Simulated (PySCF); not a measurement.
C6H14P (charge +1).
Atom-mapped SMILES: `[CH2:1]=[CH:2][PH2+:3][C:4]([CH3:5])([CH3:6])[CH3:7]` (hydrogens: H8, H9 on C1; H10 on C2; H11, H12 on P3; H13, H14, H15 on C5; H16, H17, H18 on C6; H19, H20, H21 on C7)

The same species was optimised twice, with GFN2-xTB and with PBE0-D3(BJ)/def2-SVP (PySCF), and the same property calculations (PySCF, gas phase) were run on both structures.

```tsv
coordinate	GFN2-xTB	PBE0-D3(BJ)/def2-SVP	change
P3–C4 (Å)	1.851	1.838	-0.013
C1=C2 (Å)	1.328	1.337	+0.009
C2–P3 (Å)	1.787	1.780	-0.007
C4–C7 (Å)	1.528	1.531	+0.003
C4–C6 (Å)	1.528	1.531	+0.003
C4–C5 (Å)	1.528	1.530	+0.002
C1–C2–P3 (°)	122.7	122.0	-0.7
C2–P3–C4 (°)	115.6	115.2	-0.4
P3–C4–C7 (°)	107.7	107.5	-0.2
P3–C4–C5 (°)	107.3	107.5	+0.2
C5–C4–C6 (°)	111.6	111.7	+0.1
C5–C4–C7 (°)	111.7	111.6	-0.1
P3–C4–C6 (°)	106.6	106.7	+0.1
C6–C4–C7 (°)	111.5	111.5	0.0
C1–C2–P3–C4 (°)	109	117	+8
C2–P3–C4–C5 (°)	-62	-61	+1
```

Rotational constants: A = 3456, B = 1321, C = 1281 MHz (GFN2-xTB) against A = 3477, B = 1311, C = 1275 MHz (PBE0-D3(BJ)/def2-SVP). Point groups within 0.08 Å: C1 and C1. Atoms that the bonding makes alike are paired by their places after alignment.

On the GFN2-xTB structure: HOMO (eV) -13.03 [PBE0/pcSseg-1]; LUMO (eV) -5.67 [PBE0/pcSseg-1]; GIAO shielding of C1 (ppm) 23.1 [PBE0/pcSseg-1]; GIAO shielding of C2 (ppm) 74.2 [PBE0/pcSseg-1]; GIAO shielding of P3 (ppm) 339.8 [PBE0/pcSseg-1]; GIAO shielding of C4 (ppm) 145.4 [PBE0/pcSseg-1]; GIAO shielding of C5/C6/C7 (mean) (ppm) 160.6 [PBE0/pcSseg-1].

Task: What do these properties become on the PBE0-D3(BJ)/def2-SVP structure?

Result: 
| property | level | on GFN2-xTB | on PBE0-D3(BJ)/def2-SVP | change |
| --- | --- | --- | --- | --- |
| HOMO (eV) | PBE0/pcSseg-1 | -13.03 | -12.99 | +0.04 |
| LUMO (eV) | PBE0/pcSseg-1 | -5.67 | -5.66 | +0.01 |
| energy, GFN2-xTB geometry as zero (kcal/mol) | PBE0/pcSseg-1 | 0.0 | -1.1 | -1.1 |
| GIAO shielding of C1 (ppm) | PBE0/pcSseg-1 | 23.1 | 19.6 | -3.5 |
| GIAO shielding of C2 (ppm) | PBE0/pcSseg-1 | 74.2 | 72.3 | -1.9 |
| GIAO shielding of P3 (ppm) | PBE0/pcSseg-1 | 339.8 | 328.8 | -11.0 |
| GIAO shielding of C4 (ppm) | PBE0/pcSseg-1 | 145.4 | 147.8 | +2.4 |
| GIAO shielding of C5/C6/C7 (mean) (ppm) | PBE0/pcSseg-1 | 160.6 | 158.4 | -2.2 |

The heavy atoms differ by 0.039 Å rms after alignment. Among bonds between heavy atoms P3–C4 changes most (-0.013 Å). Changes are differences of the printed values. Neither structure is proved a minimum here. Isolated species at its PBE0-D3(BJ)/def2-SVP geometry (one conformer only).

Shape of the structure used: `[CH2:1]=[CH:2][PH2+:3][C:4]([CH3:5])([CH3:6])[CH3:7]`: C1–C2–P3–C4 117°, C2–P3–C4–C5 -61°.

Wall time of the runs with 21 atoms in the input: PBE0/pcSseg-1 NMR shielding (2 runs), 34 s each; PBE0-D3(BJ)/def2-SVP geometry optimisation, 89 s. They ran on one thread of Arm Neoverse V2 or Intel Xeon Platinum 8375C. Each time covers all that its run computed. The hosts were shared, so the times are rough.
